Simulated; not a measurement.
Reaction (formal exchange of groups at the Si–N bond): `C[Si](N)(N)F` + CH₄ → `C[Si](C)(N)F` + NH₃

Program: an electronic-structure code. Geometries: PBE0-D4/def2-TZVP. ΔE: electronic, gas phase. CBS: MP2 limit from def2 TZ/QZ plus the TZ coupled-cluster correction, frozen cores. This one scheme is used for every species. Functionals use def2-TZVPP. Each species was taken in one conformer, which may not be the lowest.

`C[Si](N)(N)F`:

Cartesian coordinates in Å:
```
C -1.479 0.513 -0.295
Si 0.279 0.217 0.223
N 0.614 -1.080 1.274
N 1.210 -0.029 -1.178
F 0.687 1.507 1.093
H -2.101 0.720 0.578
H -1.891 -0.360 -0.807
H -1.557 1.371 -0.968
H 0.504 -0.989 2.269
H 0.556 -2.036 0.968
H 2.185 -0.269 -1.114
H 0.992 0.435 -2.044
```

CH₄:

Z-matrix (Å, degrees):
```
C
H 1 1.090
H 1 1.090 2 109.5
H 1 1.090 2 109.5 3 -120.0
H 1 1.090 2 109.5 3 120.0
```

`C[Si](C)(N)F`:

```xyz
13

C     0.468    0.285    1.628
Si   -0.241   -0.337    0.029
C     0.937   -0.313   -1.405
N    -1.615    0.595   -0.367
F    -0.605   -1.890    0.279
H     0.821    1.313    1.527
H     1.307   -0.338    1.948
H    -0.282    0.261    2.424
H     1.305    0.698   -1.594
H     0.451   -0.673   -2.316
H     1.794   -0.962   -1.212
H    -2.295    0.839    0.334
H    -2.044    0.522   -1.275
```

NH₃:

Z-matrix (Å, degrees):
```
N
H 1 1.013
H 1 1.013 2 107.1
H 1 1.013 2 107.1 3 -114.5
```

Task: Is it downhill or uphill in electronic energy at CCSD(T)/CBS, and by how much? (An estimate is asked.)

Result: The calculation gave: Uphill: ΔE = +69.2 kJ/mol.

Task: What do these levels give: BHLYP-D4, ωB97X-V, r2SCAN, r2SCANh, RPA@PBE/def2-TZVPP, HF/def2-SVP, MP2/def2-TZVPP, SCS-MP2/def2-TZVPP, CCSD/def2-TZVPP, CCSD(T)/def2-TZVPP, HF/CBS(def2), MP2/CBS(def2)? (Estimate.)

Result: The calculation gave: BHLYP-D4 75.5, ωB97X-V 68.6, r2SCAN 70.5, r2SCANh 71.1, RPA@PBE/def2-TZVPP 66.6, HF/def2-SVP 76.6, MP2/def2-TZVPP 70.6, SCS-MP2/def2-TZVPP 71.9, CCSD/def2-TZVPP 70.4, CCSD(T)/def2-TZVPP 69.0, HF/CBS(def2) 80.7, MP2/CBS(def2) 70.8 kJ/mol.

Task: What do rigid-rotor, harmonic-oscillator terms from PBE0-D4/def2-TZVP frequencies (298.15 K, 1 bar) make of the CCSD(T)/CBS value? (Best estimate.)

Result: the program gave: ΔZPE = -0.1 kJ/mol, ΔH = +69.7 kJ/mol, ΔS = 13 J/(mol·K), ΔG = +65.8 kJ/mol.

Largest T1 diagnostic among the species: 0.010.

In def2-TZVPP, CCSD(T) changes the Hartree–Fock value by −11.2 kJ/mol (the triples alone add −1.3 kJ/mol) and MP2 changes it by −9.6 kJ/mol. From PBE to PBE0 (25 % exact exchange), in def2-TZVPP and without D4, ΔE moves by +3.2 kJ/mol. Leaving LDA and LC-ωPBE aside and taking each functional with its dispersion term where it has one, the values, not all of them listed here, spread over 12.7 kJ/mol, from PBE-D4 to BHLYP-D4. LDA lies +4.5 kJ/mol from PBE without D4.

Wall-clock times of runs on species here (4 to 13 atoms): PBE0-D4/def2-TZVPP single point (4 runs), 0.25 to 2.6 s each; PBE-D4/def2-TZVPP single point (4 runs), 0.3 to 2.4 s each; BHLYP-D4/def2-TZVPP single point (4 runs), 0.25 to 2.6 s each; wB97X-V/def2-TZVPP single point (4 runs), 0.75 to 6.5 s each; PBE0-D4/def2-TZVP relaxation (4 runs), 0.85 to 46 s each; PBE0-D4/def2-TZVP vibrational analysis (4 runs), 1.7 s to 2.5 min each. They ran on 2 to 4 threads of various AMD EPYC and Intel Xeon processors (where recorded). Some hosts were shared, and the program was a development build.
